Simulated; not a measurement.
These are the eigenvalues of the occupied orbitals of an atom or ion with whole-number occupations (eV). All-electron calculation, non-relativistic Kohn-Sham, LDA (Slater exchange, Perdew-Wang correlation), spin-polarised, spherical densities, point nucleus. Program: a radial shooting solver on a logarithmic mesh with Libxc functionals.

1s up: -132129.5
1s down: -132129.5
2s up: -23549.17
2s down: -23549.12
2p up: -22890.76
2p down: -22890.70
3s up: -6203.657
3s down: -6203.629
3p up: -5870.721
3p down: -5870.694
3d up: -5246.432
3d down: -5246.394
4s up: -1682.295
4s down: -1682.248
4p up: -1521.210
4p down: -1521.161
4d up: -1218.298
4d down: -1218.244
4f up: -792.5506
4f down: -792.5011
5s up: -387.4202
5s down: -387.3235
5p up: -319.6354
5p down: -319.5354
5d up: -197.8101
5d down: -197.6914
6s up: -64.3791
6s down: -63.4861
5f up: -48.5182
5f down: -48.2583
6p up: -44.6115
6p down: -43.5516
6d up: -16.0423
7p up: -8.4401

Which element is it, and in what charge state? The configuration may be excited. Open shells, if any, are filled with parallel spins first.

Answer. Z = 105, dubnium, charge +1: Db+ in [Rn] 5f14 6d2 7p2. The list shows which subshells hold electrons but not how many an open one holds; the 1s level, -4855.7 hartree, gives Z - s = 98.5 by -(Z - s)^2/2, which with screening narrows Z to a few neighbours, and the depths of the outer levels then fix element, charge and occupations together.

Cost: the calculation behind this took 0.38 s of wall time on one thread (processor not recorded).
